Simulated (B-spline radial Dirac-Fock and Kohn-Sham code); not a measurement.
# How the binding energies of Am⁷²⁺ add up

System: Am⁷²⁺, [Ar] 3d5; nuclear rms radius 5.9048 fm (A = 243).

Method: relaxed Dirac-Fock hole states (ΔSCF) with Breit and QED corrections and a finite nucleus. Computed with a radial finite-basis atomic code. Electron correlation is not included. Energies are counted from the vacuum level.

All terms are in eV, carry their sign (relaxation lowers the binding energy) and add up to the binding energy; ⟨r⟩ is the mean radius of the orbital in the initial state.

| subshell | −ε (Koopmans) | relaxation | Gaunt | retardation | self-energy | vacuum polarisation | binding energy | ⟨r⟩ (bohr) |
| --- | --- | --- | --- | --- | --- | --- | --- | --- |
| 1s | 131557.9 | -50.94 | -593.57 | 57.22 | -390.05 | 102.03 | 130682.6 | 0.013 |
| 2s | 29486.0 | -15.06 | -74.30 | 5.73 | -66.15 | 16.73 | 29353.0 | 0.053 |
| 2p1/2 | 28671.5 | -19.45 | -121.82 | 10.34 | -7.26 | 2.27 | 28535.6 | 0.043 |
| 2p3/2 | 24123.1 | -14.68 | -75.18 | 17.81 | -6.54 | -0.42 | 24044.1 | 0.054 |
| 3s | 11160.4 | -2.18 | -17.95 | 1.71 | -16.98 | 4.28 | 11129.2 | 0.135 |
| 3p1/2 | 10814.6 | -2.79 | -28.74 | 2.46 | -2.54 | 0.68 | 10783.7 | 0.126 |
| 3p3/2 | 9650.0 | -1.98 | -18.01 | 4.68 | -2.16 | -0.11 | 9632.4 | 0.143 |
| 3d | 9060.7 | -2.73 | -10.74 | 1.82 | 0.32 | -0.12 | 9049.3 | 0.127 |

For the deepest level, K (1s), the Breit terms make up -0.410 % of the binding energy, QED -0.220 % and orbital relaxation -0.039 %.

Spin-orbit splittings: 2p 4491.5 eV, 3p 1151.3 eV.

Going to the tabulated ground configuration of the next ion removes an electron from M4,5 (3d), computed at 9049.3 eV. NIST lists 8950 ± 70 eV as the ionisation energy of this species (theoretical), -99.29 eV from the computed value. Where a p, d or f shell is open in either ion the computed value averages over both j values and all terms, while the table refers to the lowest levels; that difference holds spin-orbit splitting (largest in heavy or highly charged ions), term energies where several electrons share open shells, and correlation, and it can reach 10 % or more.
